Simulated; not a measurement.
One start relaxed at several levels (unnamed code in def2-TZVPD; correlated levels with the program's default frozen cores; r2SCANh unrestricted, CAM-B3LYP unrestricted, MP2 restricted, CCSD(T) restricted): [H3OSi]−, multiplicity 1.

```xyz
5

O      1.6150    -0.0291    -0.2096
Si     0.0845    -0.0112    -0.0242
H     -0.5774     1.3526    -0.1401
H     -0.3763    -0.4715     1.3385
H     -0.7458    -0.8407    -0.9645
```
Charge -1, spin multiplicity 1.

MP2 started from a stationary point reached with r2SCANh/def2-TZVPD; CCSD(T) started from a stationary point reached with r2SCANh/def2-TZVPD. Bonds are judged by distance (1.2 times the sum of covalent radii, 1.32 for bridging hydrogen, 1.5 where pieces are held stiffly; atoms across a flat four-ring of two O, N, S or halogen bridges, and doubly bridged s-block atoms, are not joined).

```
level      first stationary point  lowering from it (kcal/mol)  final structure  point group  O–Si bonds (Å)  Si–H bonds (Å)  lowest mode (cm⁻¹)  rough cost (core-s, shared machine)
---------  ----------------------  ---------------------------  ---------------  -----------  --------------  --------------  ------------------  -----------------------------------
r2SCANh                   minimum                          0.0       same bonds          C3v           1.563           1.528                 722                                   60
CAM-B3LYP                 minimum                          0.0       same bonds          C3v           1.561           1.522                 733                                   70
MP2                       minimum                          0.0       same bonds          C3v           1.579           1.521                 726        90 (from a pre-relaxed start)
CCSD(T)                   minimum                          0.0       same bonds          C3v               …               …                 722       800 (from a pre-relaxed start)
```

Task: Estimate the withheld CCSD(T) entries.

Result: 
- CCSD(T), O–Si bonds (Å): 1.574
- CCSD(T), Si–H bonds (Å): 1.526

No other multiplicity that converged ends lower.
r2SCANh, CAM-B3LYP: At the end point <S²> = 0.00.
